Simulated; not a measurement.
The first iterations of a band of C2H10SSi2 (15 atoms, charge 0, multiplicity 1).

Method: RKS r2SCAN/6-31G.

```json
{
 "movable images": "7",
 "climbing image": "yes",
 "spring": "5.0 eV/Å²",
 "optimiser": "quadratic models (default)",
 "start path": "through a guess of the saddle point",
 "force threshold": "0.05 eV/Å",
 "iteration limit": "53",
 "end points": "relaxed"
}
```

Image 0:

```xyz
15
Properties=species:S:1:pos:R:3
C -2.211 -0.485 -0.423
Si -0.459 -1.118 -0.885
Si 1.119 -0.567 0.793
C 1.255 1.342 1.029
S 1.933 2.257 -0.495
H -2.217 0.607 -0.324
H -2.933 -0.764 -1.199
H -2.540 -0.920 0.528
H -0.038 -0.520 -2.206
H -0.476 -2.615 -1.064
H 0.676 -1.167 2.108
H 2.482 -1.111 0.463
H 0.296 1.787 1.315
H 1.982 1.565 1.818
H 1.109 1.658 -1.429
```

Image 8:

```xyz
15
Properties=species:S:1:pos:R:3
C -2.416 -0.674 -0.442
Si -0.738 -1.499 -0.891
Si 1.013 -0.688 0.483
C 0.956 1.168 0.422
S 2.465 2.050 0.581
H -2.351 0.413 -0.565
H -3.214 -1.049 -1.094
H -2.687 -0.891 0.598
H -0.420 -1.222 -2.340
H -0.867 -2.998 -0.745
H 0.863 -1.332 1.856
H 2.355 -1.156 -0.030
H 0.050 1.751 0.563
H 2.631 2.855 1.811
H 2.336 3.223 -0.177
```

| iteration | highest image above the first end (eV) | largest band force component (eV/Å) |
| --- | --- | --- |
| 1 | 7.949 | 10.112 |
| 2 | 5.479 | 4.323 |
| 3 | 4.339 | 3.924 |
| 4 | 3.989 | 3.873 |
| 5 | 4.346 | 2.427 |
| 6 | 4.736 | 2.307 |
| 7 | 4.708 | 2.056 |
| 8 | 4.431 | 2.219 |
| 9 | 4.211 | 0.844 |
| 10 | 4.524 | 1.623 |
| 11 | 4.497 | 0.871 |
| 12 | 4.420 | 0.558 |
| 13 | 4.154 | 0.915 |
| 14 | 3.974 | 2.524 |

Problem. Does the band converge within its limit, and where does its top end?

Solution. The forces met the threshold. It ended after 44 iterations with the highest image 4.395 eV above the first end. Beside the main top the profile has a ripple of under 15 meV (maxima at images 1, 4), which may be a very shallow well or noise. Neighbouring images differ by up to 4.4 eV, so the band resolves the path poorly. A vibrational analysis at the climbing image gives one clearly imaginary mode, 792i cm⁻¹: a first-order saddle point. The orbitals stay closed-shell, which can raise the energy where a bond breaks towards radicals; this wasn't checked here. Limits of this set-up: no polarisation functions.

The run took 18 min on 2 threads of Intel(R) Xeon(R) Platinum 8488C (Sapphire Rapids) (shared host), peak memory 0.23 GiB.
